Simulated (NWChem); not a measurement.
|  | SMILES | formula | geometry optimised at |
|---|---|---|---|
| A | C=[CH][InH][NH2] | C2H6InN | PBE0/def2-SVP |
| B | [CH3][Sb]([F])[F] | CH3F2Sb | PBE0/def2-SVP |
| C | [F][In]([CH3])[F] | CH3F2In | PBE0/def2-SVP |
| D | C=[CH][GaH][NH2] | C2H6GaN | PBE0/def2-SVP |

Problem. Rank by vertical ionisation energy (ΔSCF), lowest first, as NWChem gives it at CAM-B3LYP/def2-SVP; def2 core potentials past Kr. Flexible species stand in one conformer each, which need not be the lowest.

Solution. D (9.31 eV), A (9.82 eV), B (10.15 eV), C (12.49 eV)
